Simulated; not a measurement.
The gradient vanishes at this geometry of [CH2Cl]+.

```xyz
4

C     -0.1325     0.0000     0.0000
H     -0.6671     0.0000     0.9602
H     -0.6671     0.0000    -0.9602
Cl     1.4666     0.0000     0.0000
```
Charge +1, spin multiplicity 1.

Q: A frequency calculation with PBE/def2-TZVP, restricted follows. What does it show?

A: Minimum. Harmonic wavenumbers (cm⁻¹): 1015, 1034, 1105, 1420, 3008, 3144.
